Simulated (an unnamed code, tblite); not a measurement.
Forces on In(H2S)Et3 (C₆H₁₇InS) at its r2SCAN-D4/def2-SVP geometry. Charge 0, multiplicity 1.

In the def2 sets In takes a core potential; there is no spin–orbit coupling. The xTB rows come from tblite.

GFN1-xTB (tblite), largest force 1.27 eV/Å:

```xyz
25
positions Å, forces eV/Å
In    0.136   -0.181   -0.199   -0.174    0.089    0.438
S    -0.907    0.231    2.500    1.197    0.379    0.155
H     0.163   -0.366    3.073   -0.689    0.335   -0.333
H    -0.346    1.458    2.601   -0.394   -0.743   -0.058
C     1.730    1.323    0.084    0.233    0.361    0.350
C     2.703    1.425   -1.092    0.516    0.146   -0.476
H     2.279    1.065    1.009    0.054    0.192   -0.256
H     1.253    2.303    0.269    0.281   -0.123   -0.089
H     3.493    2.180   -0.926   -0.273   -0.178    0.082
H     3.216    0.468   -1.286   -0.211    0.256    0.140
H     2.189    1.707   -2.028    0.064   -0.086    0.343
C    -1.735    0.447   -1.172   -0.365   -0.181   -0.439
C    -2.231    1.818   -0.713   -0.380    0.606    0.183
H    -2.499   -0.328   -0.987   -0.020    0.330   -0.048
H    -1.564    0.448   -2.265   -0.203    0.153    0.195
H    -3.162    2.128   -1.224    0.277   -0.204    0.055
H    -2.452    1.836    0.370    0.119   -0.101   -0.371
H    -1.486    2.611   -0.899   -0.195   -0.324    0.012
C     0.560   -2.312    0.156    0.480   -0.414   -0.072
C    -0.670   -3.124    0.561   -0.509   -0.480    0.242
H     1.353   -2.387    0.922   -0.267   -0.181   -0.069
H     1.003   -2.724   -0.769   -0.167   -0.134    0.230
H    -0.439   -4.192    0.732    0.065    0.331   -0.089
H    -1.129   -2.749    1.493    0.249   -0.049   -0.285
H    -1.458   -3.087   -0.210    0.311    0.019    0.161
```

GFN2-xTB (tblite), largest force 0.73 eV/Å:

```
In -0.142 0.073 0.039
S 0.574 0.226 0.209
H -0.358 0.207 -0.224
H -0.181 -0.442 -0.059
C 0.397 0.453 0.268
C 0.323 0.073 -0.337
H 0.027 0.132 -0.250
H 0.217 -0.185 -0.108
H -0.314 -0.217 0.074
H -0.254 0.251 0.168
H 0.034 -0.104 0.387
C -0.573 0.017 -0.425
C -0.227 0.431 0.151
H 0.130 0.308 -0.018
H -0.114 0.100 0.299
H 0.338 -0.214 0.088
H 0.113 -0.146 -0.361
H -0.168 -0.369 -0.007
C 0.342 -0.641 0.024
C -0.388 -0.310 0.164
H -0.248 -0.078 -0.116
H -0.188 0.010 0.268
H 0.047 0.383 -0.105
H 0.254 -0.016 -0.283
H 0.359 0.059 0.156
```

PBE0-D4/def2-TZVP (unnamed code), largest force 0.36 eV/Å:

```
In 0.023 0.025 0.010
S 0.316 0.119 0.124
H -0.203 0.104 -0.106
H -0.108 -0.227 -0.024
C -0.007 0.094 0.173
C 0.137 0.014 -0.160
H -0.157 0.070 -0.285
H 0.139 -0.298 -0.070
H -0.230 -0.206 -0.028
H -0.154 0.261 0.065
H 0.125 -0.079 0.267
C -0.076 -0.136 -0.144
C -0.064 0.181 0.062
H 0.227 0.252 -0.048
H -0.045 0.012 0.338
H 0.262 -0.103 0.136
H 0.068 -0.014 -0.322
H -0.207 -0.253 0.056
C 0.195 -0.042 -0.044
C -0.165 -0.123 0.052
H -0.253 0.027 -0.216
H -0.145 0.115 0.266
H -0.046 0.302 -0.049
H 0.139 -0.098 -0.257
H 0.229 0.004 0.205
```

Wall time with 25 atoms in the input: PBE0-D4/def2-TZVP single point in the unnamed code, 20 s on 4 threads, on Arm Neoverse V2. The times give a sense of scale. The hosts were shared, so the times are rough. The unnamed code was a development build.
